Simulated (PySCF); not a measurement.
C₆H₁₂BO₂, charge +1, singlet, geometry from GFN2-xTB (a state made from the parent by changing its charge); DF-HF/STO-3G in PySCF.

Here is a job for PySCF.
```python
from pyscf import gto, scf

mol = gto.Mole()
mol.atom = '''
    C     1.49202579    1.21349012   -0.64470143
    C     0.79342459   -0.05676484   -0.21146057
    C     1.32126196   -1.26917907   -0.93992452
    O     1.20805843   -0.24802578    1.26640390
    B     0.08172798    0.01706875    1.77838249
    O    -1.08704255    0.27329974    1.36687474
    C    -0.80952369    0.05340257   -0.13885228
    C    -1.54379516   -1.22430206   -0.48178847
    C    -1.40301144    1.25210583   -0.83892589
    H     2.56542186    1.08621440   -0.52444815
    H     1.18631217    2.06958749   -0.04996221
    H     1.28877669    1.41363096   -1.69324165
    H     0.93776721   -2.19915933   -0.53375553
    H     2.40548611   -1.28784483   -0.86298552
    H     1.05365341   -1.20402808   -1.99174852
    H    -2.60175074   -1.09380162   -0.26606015
    H    -1.43738874   -1.44466833   -1.54052334
    H    -1.18407259   -2.06911976    0.09869495
    H    -0.98470160    2.18935716   -0.48752644
    H    -1.23293681    1.16658505   -1.90941809
    H    -2.47562624    1.27319618   -0.66324802
'''
mol.basis = 'sto-3g'
mol.charge = 1
mol.verbose = 4
mol.build()

mf = scf.RHF(mol)
mf = mf.density_fit(auxbasis='def2-universal-jkfit')
mf.kernel()
```

Question: Predict the main parts of the log of this PySCF run.

Answer: 
```
PySCF version 2.14.0

[INPUT] verbose = 4
[INPUT] num. atoms = 21
[INPUT] num. electrons = 68
[INPUT] charge = 1
[INPUT] spin (= nelec alpha-beta = 2S) = 0
[INPUT] symmetry False subgroup None
[INPUT] Mole.unit = angstrom
[INPUT] Symbol           X                Y                Z      unit          X                Y                Z       unit  Magmom
[...]
nuclear repulsion = 487.005727299675
number of shells = 39
number of NR pGTOs = 171
number of NR cGTOs = 57
basis = sto-3g
ecp = {}

******** <class 'pyscf.df.df_jk.DFRHF'> ********
method = DFRHF
initial guess = minao
damping factor = 0
level_shift factor = 0
DIIS = <class 'pyscf.scf.diis.CDIIS'>
diis_start_cycle = 1
diis_space = 8
diis_damp = 0
SCF conv_tol = 1e-09
SCF conv_tol_grad = None
SCF max_cycles = 50
direct_scf = False
Set gradient conv threshold to 3.16228e-05
Initial guess from minao.
******** <class 'pyscf.df.df.DF'> ********
auxbasis = def2-universal-jkfit
init E= -405.759572028106
[...]
cycle= 1 E= -403.182767905639  delta_E= 2.58  |g|= 0.728  |ddm|= 5.57
[...]
cycle= 2 E= -403.346891159891  delta_E= -0.164  |g|= 0.294  |ddm|= 1.26
[...]
cycle= 3 E= -403.371735403011  delta_E= -0.0248  |g|= 0.0457  |ddm|= 0.369
[...]
cycle= 4 E= -403.372947723955  delta_E= -0.00121  |g|= 0.00735  |ddm|= 0.106
[...]
cycle= 5 E= -403.372991226192  delta_E= -4.35e-05  |g|= 0.00264  |ddm|= 0.0208
[...]
cycle= 6 E= -403.372998289736  delta_E= -7.06e-06  |g|= 0.000739  |ddm|= 0.00905
[...]
cycle= 7 E= -403.372998897209  delta_E= -6.07e-07  |g|= 0.000145  |ddm|= 0.00313
[...]
cycle= 8 E= -403.372998922666  delta_E= -2.55e-08  |g|= 5.32e-05  |ddm|= 0.0005
[...]
cycle= 9 E= -403.372998927185  delta_E= -4.52e-09  |g|= 2.07e-05  |ddm|= 0.000228
[...]
cycle= 10 E= -403.372998927925  delta_E= -7.4e-10  |g|= 5.61e-06  |ddm|= 0.000109
[...]
Extra cycle  E= -403.372998927956  delta_E= -3.08e-11  |g|= 3.09e-06  |ddm|= 1.4e-05
converged SCF energy = -403.372998927956
```
